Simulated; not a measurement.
Correlation energies from several functionals, in hartree. Species: P12+ [He] 2s1; He+ 1s1; Ar3+ [Ne] 3s2 3p3. Calculated with a radial shooting solver on a logarithmic mesh with Libxc functionals: non-relativistic Kohn-Sham, r2SCAN, spin-polarised, spherical densities, point nucleus; meta-GGA in the generalised Kohn-Sham scheme. Every spin shell is full or empty, so the densities are truly spherical. Functionals are evaluated on that one density, not self-consistently.

functional	P12+	He+	Ar3+
PW92	-0.27198	-0.029449	-1.2301
VWN5	-0.27301	-0.029391	-1.2365
PZ	-0.27160	-0.029571	-1.2235
Wigner	-0.11741	0	-0.71126
PBE	-0.058643	-0.0061511	-0.56521
PBEsol	-0.076932	-0.0084325	-0.66443
AM05	-0.23821	-0.025733	-1.1160
SCAN	-0.060127	0	-0.56364
r2SCAN	-0.060252	0	-0.56920
B95	-0.097488	0	-0.67781
Tao-Mo	-0.041286	0	-0.51932

Time and hardware: 3 timed runs behind this took 0.06 to 0.14 s of wall time each, on one thread (processor not recorded).
